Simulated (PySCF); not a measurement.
Match the calculated data to a structure.

All candidates are C3H9PSi.

| technique | computed result |
| --- | --- |
| 1H NMR | chemical shifts (computed TMS as zero) by class: 4.92 (1 H), 3.73 (3 H), 3.17 (1 H), 1.99 (2 H), 1.84 (2 H) ppm [GIAO PBE0/pcSseg-1] |
| 13C NMR | chemical shifts (computed TMS as zero) by class: 30.5 (1 C), 21.8 (2 C) ppm [GIAO PBE0/pcSseg-1] |
| Polarisability | 87.5 au [PBE0/def2-SVPD] |
| Rotational structure | rotational constants A, B, C: 8.409, 1.647, 1.487 GHz [GFN2-xTB] |
| XPS | Si2p3/2 106.4, P2p3/2 136.1, C1s 290.3, C1s 290.3 (×2), Si1s 1846.1, P1s 2149.6 eV [ΔSCF SCAN, pcX-2 on the ionised atom, pcseg-1 elsewhere, spin-free X2C, 2p3/2 from a spin–orbit splitting computed afterwards within the 2p shell] |
| UV, strongest line | among the 8 lowest singlet transitions: S5 at 6.89 eV (180 nm, f = 0.190) [TDDFT PBE0/def2-SVPD] |

Gas-phase values; electronic properties from PySCF, density fitting. Levels stand in brackets. The structure is a single GFN2-xTB conformer in the gas phase; no vibrational or solvent corrections. NMR classes are plain means over equivalent atoms (diastereotopic ones count apart unless rotation or inversion swaps them), as if these changed places fast.

Question: Which candidate is it?
A. `C=CP(C)[SiH3]`
B. `C[Si]1(P)CC1`
C. `C=CC[SiH2]P`
D. `[SiH3]C1CPC1`

Answer: D. It is `[SiH3]C1CPC1`. Numbering: `[SiH3:1][CH:2]1[CH2:3][PH:4][CH2:5]1`. 3 carbons fall into 2 classes; from least to most shielded: ring sp3 carbon bound to silicon [C2] (30.5 ppm), ring sp3 carbon bound to phosphorus [C3/C5] (21.8 ppm, 2 C). Hydrogen classes from least to most shielded: 1 H on a phosphine phosphorus, P4 (4.92 ppm), 3 H on an SiH3 silicon, Si1 (3.73 ppm), 1 H on an sp3 carbon bound to silicon, C2 (3.17 ppm), 2 H on 2 like atoms (sp3 carbon bound to phosphorus), C3/C5 (1.99 ppm), 2 H on 2 like atoms (sp3 carbon bound to phosphorus), C3/C5 (1.84 ppm). The core levels belong to: Si2p3/2 106.4 eV, SiH3 silicon [Si1]; P2p3/2 136.1 eV, phosphine phosphorus [P4]; C1s 290.3 eV, sp3 carbon bound to silicon [C2]; C1s 290.3 eV, sp3 carbon bound to phosphorus [C3/C5]; Si1s 1846.1 eV, SiH3 silicon [Si1]; P1s 2149.6 eV, phosphine phosphorus [P4]. The optimised geometry has point group Cs and is an asymmetric top.

The others, at the same levels:
- `C=CP(C)[SiH3]` fails: it has 3 carbon classes against 2; its computed 13C shifts are 146.0 (1 C), 125.3 (1 C), 6.8 (1 C) ppm, core binding energies are Si2p3/2 106.4, P2p3/2 135.8, C1s 289.8, C1s 290.3, C1s 290.6, Si1s 1846.1, P1s 2149.4 eV and 1H shifts are 6.61 (1 H), 5.95 (1 H), 5.50 (1 H), 3.86 (3 H), 1.32 (3 H) ppm.
- `C[Si]1(P)CC1` fails: its computed 13C shifts are 0.2 (1 C), 0.2 (2 C) ppm, 1H shifts are 1.48 (2 H), 0.60 (2 H), 0.54 (2 H), 0.32 (3 H) ppm and rotational constant A is 3.814 GHz (against 8.409 GHz).
- `C=CC[SiH2]P` fails: its computed strongest line among the 8 lowest singlet transitions is S4 at 6.67 eV (186 nm, f = 0.146) (against S5 at 6.89 eV), static isotropic polarisability is 92.3 au (against 87.5 au) and rotational constant A is 4.830 GHz (against 8.409 GHz).

Each candidate is one conformer, not necessarily the lowest. Dipoles, sizes and rotational constants follow the conformer. The torsions of the flexible species, by atom-mapped SMILES:
- `[CH2:1]=[CH:2][P:3]([CH3:4])[SiH3:5]`: C1–C2–P3–C4 18°
- `[CH3:1][Si:2]1([PH2:3])[CH2:4][CH2:5]1`: H–P3–Si2–C1 -50°, H–P3–Si2–C1 42°
- `[CH2:1]=[CH:2][CH2:3][SiH2:4][PH2:5]`: C1–C2–C3–Si4 -107°, C2–C3–Si4–P5 -50°, H–P5–Si4–C3 83°, H–P5–Si4–C3 176°

Run times: 7 timed runs behind this (inputs of 14 atoms) needed 10 s to 3.7 min of wall time each (median 56 s), on one thread of Arm Neoverse V1 or Arm Neoverse V2 (where recorded). For example: PBE0/pcSseg-1 NMR shielding (3 runs), 10 to 65 s each; TDDFT PBE0/def2-SVPD (2 runs), 22 to 56 s each. The times give a sense of scale, and aren't a controlled comparison. Some hosts were shared with other jobs.
